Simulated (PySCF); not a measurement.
**Electron correlation in No(88+) (nobelium, charge +88)**

[Ne] 3s2 3p2, high-spin 3P determinant. All numbers are calculated (PySCF 2.14, no relativity, point nucleus, in an even-tempered Gaussian basis (16 s from 35 bohr⁻², ratio 2.5; 10 p from 45 bohr⁻², ratio 2.5; 4 d from 170 bohr⁻², ratio 2.7; 4 f from 250 bohr⁻², ratio 2.7)). Frozen: 1s2; 12 electrons correlated; the 17 highest virtual orbitals of each spin left out.

| level | correlation energy (mhartree) |
| --- | --- |
| CCSD | -593.48 |
| (T) | -1.10 |
| CCSD(T) | -594.58 |

Diagnostics: T1 = 0.00049, D1 = 0.0021, largest double amplitude 0.081.

Is a single reference adequate?

Mostly. T1 lies below 0.03, but a double amplitude of this size points to a near-degeneracy that CCSD handles and MP2 describes poorly.

At this charge a non-relativistic calculation is a model, useful for the Z dependence of the correlation energy.

Spin-orbit coupling is strong in this species, so the high-spin LS determinant is a model state.
